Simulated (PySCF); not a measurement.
**Finite-field polarisability of C (carbon, neutral)**

[He] 2s2 2p2, high-spin 3P determinant. Calculation: PySCF 2.14, in aug-cc-pwCVTZ; no relativity, point nucleus. Frozen: 1s2. Energy changes in a uniform field (μhartree):

```json
{"axis": "x", "F (au)": "0.0043", "HF": "-100.545", "MP2": "-89.650", "CCSD": "-94.169", "CCSD(T)": "-94.787"}
{"axis": "x", "F (au)": "0.0086", "HF": "-402.225", "MP2": "-358.855", "CCSD": "-376.789", "CCSD(T)": "-379.258"}
{"axis": "y", "F (au)": "0.004", "HF": "-99.864", "MP2": "-98.740", "CCSD": "-98.796", "CCSD(T)": "-99.362"}
{"axis": "y", "F (au)": "0.008", "HF": "-399.762", "MP2": "-395.346", "CCSD": "-395.600", "CCSD(T)": "-397.876"}
```

By symmetry the remaining axis equals y.

(1) Derive α along x at CCSD(T) from the two fields.

(2) And the mean polarisability at each level?

Results:

(1) With ΔE = −αF²/2 − γF⁴/24, α = −(16 ΔE(F) − ΔE(2F))/(6F²) = 10.25 bohr³.

(2) The components xx, yy, zz at CCSD(T) are 10.25, 12.42, 12.42, the third axis being equal by symmetry to one of the two computed. Means: HF 11.94, MP2 11.46, CCSD 11.63, CCSD(T) 11.69 bohr³. Reference: 11.3 ± 0.4 bohr³ (recommended; Schwerdtfeger and Nagle, table of static dipole polarizabilities (2023 update)).
